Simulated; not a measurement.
Task: Species: Th. Configuration: [Rn] 6d2 7s2. Calculated with a radial shooting solver on a logarithmic mesh with Libxc functionals: scalar-relativistic Kohn-Sham, PBEsol, spin-polarised, spherical densities, point nucleus; open shells are filled with parallel spins first (spin-orbit coupling, left out, can overturn this in heavy ions). Some entries of the table are withheld. Estimate them.

orbital,occ.,eigenvalue (hartree),<r^2> (bohr^2)
1s down,1,-4043.451,0.0002780
1s up,1,-4043.451,0.0002780
2s up,1,-749.7964,0.004168
2s down,1,-749.7954,0.004168
2p up,3,-627.2138,0.003690
2p down,3,-627.2130,0.003690
3s up,1,-187.9138,0.02671
3s down,1,-187.9134,0.02671
3p up,3,-153.7083,0.02844
3p down,3,-153.7079,0.02844
3d up,5,-123.1024,0.02364
3d down,5,-123.1017,0.02364
4s up,1,-47.23020,0.1241
4s down,1,-47.22936,0.1241
4p up,3,-36.05183,0.1443
4p down,3,-36.05103,0.1443
4d up,5,-24.48760,0.1582
4d down,5,-24.48664,0.1582
4f up,7,-12.10334,0.1610
4f down,7,-12.10230,0.1610
5s up,1,-10.40653,0.5429
5s down,1,-10.40360,0.5429
5p up,3,-6.99822,0.6911
5p down,3,-6.99550,0.6911
5d up,5,-3.33715,0.9803
5d down,5,-3.33461,0.9794
6s up,1,(1),(2)
6s down,1,(3),(4)
6p up,3,-0.86635,3.992
6p down,3,-0.84267,3.930
7s up,1,(5),17.90
7s down,1,(6),19.33
6d up,2,-0.12746,11.32
6d down,0,-0.09382,12.30

Result: 
(1) 6s up eigenvalue (hartree): -1.69167
(2) 6s up <r^2> (bohr^2): 2.636
(3) 6s down eigenvalue (hartree): -1.67909
(4) 6s down <r^2> (bohr^2): 2.610
(5) 7s up eigenvalue (hartree): -0.17437
(6) 7s down eigenvalue (hartree): -0.14667

Time and hardware: the calculation behind this took 0.45 s of wall time on one thread (processor not recorded).
